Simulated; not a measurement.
Results at the PBE0-D4/def2-TZVP geometry: HOMO energy (ωB97M-V/def2-TZVPP) -9.64 eV; size of the dipole moment (ωB97M-V/def2-TZVPP) 0.81 D; LUMO energy (ωB97M-V/def2-TZVPP) -0.40 eV.

Each molecule was computed in one conformer, which needn't be the lowest.

**Question.** Which molecule gave them?
A. `F[SiH]1[SiH2][GeH2]1`
B. `FC1([SiH3])C[SiH2]1`
C. `[BH2][AlH][OH]`
D. `O=C1O[SiH]1F`

**Answer.** C. The others give `O=C1O[SiH]1F`: -10.06, 3.46, 0.69; `F[SiH]1[SiH2][GeH2]1`: -8.88, 1.18, 0.41; `FC1([SiH3])C[SiH2]1`: -9.09, 1.73, 1.49.

Wall-clock times of runs on species here: PBE0-D4/def2-TZVP vibrational analysis (4 runs), 46 s to 3.2 min each. They ran on 2 to 4 threads of Arm Neoverse V1 or Arm Neoverse V2. Shared hosts; development build.
